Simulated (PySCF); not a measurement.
HLiO, singlet, at a GFN2-xTB geometry (such geometries of metal compounds can be far from the true shape); HF/aug-cc-pVDZ (PySCF).

Starting point, a job that works:

PySCF was given this input:
```python
from pyscf import gto, scf

mol = gto.M(
    atom='''
Li   -0.00000000   -0.00000000   -1.22243847
O     0.00000000    0.00000000    0.30206210
H     0.00000000    0.00000000    1.25081859
''',
    basis='aug-cc-pvdz',
    verbose=4,
)

mf = scf.RHF(mol)
mf.kernel()
```

It converges to -82.93173 Eh.

Edit:
```diff
     atom='''
-Li   -0.00000000   -0.00000000   -1.22243847
-O     0.00000000    0.00000000    0.30206210
-H     0.00000000    0.00000000    1.25081859
+Li   -0.00000000   -0.00000000   -2.31007391
+O     0.00000000    0.00000000    0.57081464
+H     0.00000000    0.00000000    2.36370457
 ''',
```

Task: What happens when this is run?

Result: Coordinates in bohr were typed where the program reads ångström. The run ends without an error, but with the wrong result: -82.64893 Eh against -82.93173 Eh for the correct input (177.5 kcal/mol). Signs: nuclear repulsion 7.11 Eh in place of 13.43 Eh.

Edit:
```diff
-O     0.00000000    0.00000000    0.30206210
+O     0.00000000    0.00000000
```

Task: What does the program do after this edit?

Result: The z coordinate of atom 2 was lost. The program stops before any SCF cycle: `ValueError: Coordinates error in O     0.00000000    0.00000000`.

Edit:
```diff
-H     0.00000000    0.00000000    1.25081859
 ''',
```

Task: What happens when this is run?

Result: The line of atom 3 (H) was lost. The program stops before any SCF cycle: `RuntimeError: Electron number 11 and spin 0 are not consistent`.

Edit:
```diff
     atom='''
-Li   -0.00000000   -0.00000000   -1.22243847
+Li    0.00000000    0.00000000   -0.38396316
```

Task: What does the program do after this edit?

Result: Atom 1 was placed far too close to atom 2. The run ends without an error, but with the wrong result: -81.36515 Eh against -82.93173 Eh for the correct input (983.0 kcal/mol). Signs: nuclear repulsion 23.95 Eh in place of 13.43 Eh.
